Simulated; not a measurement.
Problem. Neutral curium: order these configurations by energy. All-electron calculation, scalar-relativistic Kohn-Sham, PBEsol, spin-polarised, spherical densities, finite nucleus; Fermi nuclear charge, rms radius of each element as measured or else 0.836 A^(1/3) + 0.57 fm. Program: a radial shooting solver on a logarithmic mesh with Libxc functionals. Open shells are filled with parallel spins first. [Rn] 5f7 6d1 7s1 7p1; [Rn] 5f7 6d1 7s2; [Rn] 5f7 6d2 7s1; [Rn] 5f7 7s2 7p1; [Rn] 5f8 6d1 7s1; [Rn] 5f8 7s1 7p1; [Rn] 5f8 7s2.

Solution. From the lowest, in eV above it: [Rn] 5f8 7s2 0.000; [Rn] 5f7 6d1 7s2 0.759; [Rn] 5f7 6d2 7s1 1.845; [Rn] 5f8 6d1 7s1 1.916; [Rn] 5f8 7s1 7p1 2.391; [Rn] 5f7 7s2 7p1 2.423; [Rn] 5f7 6d1 7s1 7p1 3.154.

Timing: 7 timed runs behind this took 0.37 to 3.9 s of wall time each (median 0.39 s), on one thread (processor not recorded).
